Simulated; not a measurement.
Results of a calculation; reference values are marked as such.
Problem. Species: the mendelevium ion Md57+. Configuration: [Kr] 4d8. Level of theory: scalar-relativistic Kohn-Sham, PBE, spin-unpolarised, spherical densities, point nucleus (a radial shooting solver on a logarithmic mesh with Libxc functionals). Some entries of the table are withheld. Estimate them.

| orbital | occ. | eigenvalue (Ry) | r(max) (bohr) |
|---|---|---|---|
| 1s | 2 | -11008.47 | 0.006740 |
| 2s | 2 | -2318.322 | 0.04142 |
| 2p | 6 | -1894.530 | 0.03659 |
| 3s | 2 | -765.1284 | 0.1178 |
| 3p | 6 | (1) | (2) |
| 3d | 10 | -565.9580 | 0.1010 |
| 4s | 2 | -345.0127 | (3) |
| 4p | 6 | -303.6000 | 0.2710 |
| 4d | 8 | (4) | 0.2674 |

Solution. 
(1) 3p eigenvalue (Ry): -649.2246
(2) 3p r(max) (bohr): 0.1230
(3) 4s r(max) (bohr): 0.2528
(4) 4d eigenvalue (Ry): -270.6649

The run behind this took 0.12 s of wall time on one thread (processor not recorded).
